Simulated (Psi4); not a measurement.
diboron tetrafluoride (B2F4), singlet, geometry from GFN2-xTB.

Psi4 was given this input:
```
memory 2 GB

molecule mol {
0 1
  F    -1.576872   -0.883978    0.675970
  B    -0.856332   -0.050030   -0.042943
  F    -1.593570    0.698751   -0.834960
  B     0.856332    0.050030    0.042943
  F     1.668795   -0.660205   -0.710020
  F     1.501647    0.845432    0.869010
}

set basis 6-31g
set reference rhf
set cc_type df
set mp2_type df
set scf_type df

energy('ccsd')
print_variables()
```

Question: Predict the nuclear repulsion energy from CCSD/6-31G run with Psi4.

Answer: 203.2642 Eh

Question: Estimate the coupled-cluster correlation energy (without the perturbative part) that CCSD/6-31G returns for this input.

Answer: -0.5920 Eh

Question: Give the number of basis functions at the level CCSD/6-31G.

Answer: 54

Question: Estimate the MP2 correlation energy that CCSD/6-31G returns for this input.

Answer: -0.5907 Eh

Question: Give the total energy at the level CCSD/6-31G.

Answer: -447.8112 Eh
